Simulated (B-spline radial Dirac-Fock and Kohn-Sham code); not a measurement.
## The Xe-like isoelectronic sequence (54 electrons), Z = 74 to 87

Model: Dirac-Fock energy differences between relaxed states, corrected for Breit and QED terms. Program: a radial finite-basis atomic code. Binding energies in eV, tabulated ground configurations ([Kr] 4d10 4f8 throughout). Correlation and solid-state effects are left out.

```tsv
ion	2p1/2	2p3/2	3d5/2	4d3/2	outermost level	NIST ionisation energy
W²⁰⁺	12101.6	10764.2	2365.7	774.6	545.8 (4f)	543.4 ± 1.4
Re²¹⁺	12562.5	11139.2	2484.6	831.1	594.6 (4f)	620 ± 30
Os²²⁺	13035.1	11521.2	2606.7	889.5	645.2 (4f)	670 ± 30
Ir²³⁺	13519.6	11910.5	2731.8	949.8	697.6 (4f)	720 ± 40
Pt²⁴⁺	?	?	?	?	?	?
Au²⁵⁺	14525.4	12710.5	2991.2	1075.8	807.7 (4f)	820 ± 40
Hg²⁶⁺	15047.1	13121.3	3125.5	1141.6	865.4 (4f)	880 ± 40
Tl²⁷⁺	15581.6	13539.3	3262.8	1209.3	924.8 (4f)	930 ± 50
Pb²⁸⁺	16129.3	13964.6	3403.2	1278.7	986.0 (4f)	990 ± 50
Bi²⁹⁺	16690.5	14397.0	3546.6	1350.1	1048.9 (4f)	1060 ± 50
Po³⁰⁺	17265.4	14836.6	3693.0	1423.2	1113.6 (4f)	1120 ± 60
At³¹⁺	17854.3	15283.5	3842.5	1498.3	1180.0 (4f)	1180 ± 60
Rn³²⁺	18457.5	15737.6	3995.0	1575.1	1248.2 (4f)	1250 ± 60
Fr³³⁺	19075.5	16199.0	4150.5	1653.8	1318.1 (4f)	1320 ± 70
```

Task: Fill in the row of Pt²⁴⁺.

Result: 2p1/2 14016.3, 2p3/2 12306.9, 3d5/2 2859.9, 4d3/2 1011.9, outermost 751.8 (4f), NIST 760 ± 40 eV.

NIST's values are for the lowest levels; a dash marks a value that is missing or belongs to another shell. Their kind here: semi-empirical, theoretical. Where a p, d or f shell is open in either ion the computed value averages over both j values and all terms, while the table refers to the lowest levels; that difference holds spin-orbit splitting (largest in heavy or highly charged ions), term energies where several electrons share open shells, and correlation, and it can reach 10 % or more.
